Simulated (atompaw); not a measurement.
# Logarithmic derivatives: Ra (Z = 88), PAW (atompaw)

radium (Ra), PAW, made with atompaw 4.2.0.5 (PBE, scalar-relativistic). Core [Rn], reference 6d0 7s2 7p0. Waves: 7s (bound): rc 3.00 bohr; 7s channel at 0.6 Ry: rc 3.00 bohr; 7p (bound, empty): rc 3.00 bohr; 7p channel at 5.05 Ry: rc 3.00 bohr; 6d (bound, empty): rc 3.00 bohr; 6d channel at 1.2 Ry: rc 3.00 bohr. Local part: troulliermartins scheme with l = 3 at 0 Ry, radius 2.40 bohr. Core correction: smooth core density matched at 2.85 bohr. Augmentation charge: gaussian compensation charge, radius 2.65 bohr; PAW radius 3.00 bohr; waves and projectors: custom polynom gramschmidtortho.

The phase is arctan(r·u′/u) with u = r·R(r), unwrapped; energies in Ry, scanned from -2 to 5 Ry. A pole is an energy at which the radial function vanishes at the test radius. The pseudo phase is shifted by a multiple of π to meet the all-electron one at the reference energy, and phase errors are pseudo minus all-electron; the curves can meet again beyond the range given. Levels narrower than the energy grid can be missing from the lists of poles. Where the grid stepped over a known ghost or core level, its pole and its step of π were put in at the level’s energy.

For each channel, where are the poles, and over which energies does the pseudopotential scatter like the atom?

| channel | radius (bohr) | reference energy (Ry) | poles, all-electron | poles, pseudo | unbroken range about the reference energy with phases within 0.05 rad | phase error 1 Ry above the reference energy (rad) |
| --- | --- | --- | --- | --- | --- | --- |
| s | 3.02 | -0.24 | 3.40 | -0.32, 3.35 | above -0.3 | -0.000 |
| p | 3.02 | -0.07 | -0.77 | -0.80, 4.74 | -1.0 to 1.3 | -0.017 |
| d | 3.02 | -0.10 | 1.43 | 1.43, 4.95 | below 3.4 | -0.000 |

Note: ghost states, extra bound levels that the all-electron valence spectrum of the same l lacks: s at -35.8 eV, p at -17.7 eV, s at -4.4 eV. A true bound ghost makes a file unfit for plane-wave use.

Phases in the p channel:

```tsv
E (Ry)	all-electron	pseudo
-2.00	1.133	1.042
-1.76	0.945	0.705
-1.52	0.270	-0.422
-1.28	-1.028	-1.231
-1.04	-1.420	-1.467
-0.80	-1.558	-1.572
-0.56	-1.632	-1.636
-0.32	-1.684	-1.685
-0.08	-1.726	-1.726
0.16	-1.767	-1.768
0.40	-1.811	-1.814
0.64	-1.863	-1.870
0.88	-1.929	-1.944
1.12	-2.024	-2.054
1.36	-2.173	-2.237
1.60	-2.437	-2.580
1.84	-2.924	-3.180
2.08	-3.562	-3.785
2.32	-4.006	-4.132
2.56	-4.244	-4.316
2.80	-4.379	-4.424
3.04	-4.465	-4.495
3.28	-4.523	-4.545
3.52	-4.566	-4.582
3.76	-4.599	-4.611
4.00	-4.626	-4.635
4.24	-4.648	-4.655
4.48	-4.667	-4.673
4.72	-4.684	-4.704
4.96	-4.699	-7.841
```

Run time: the atompaw run behind this needed 17 s of wall time on one thread (processor not recorded).
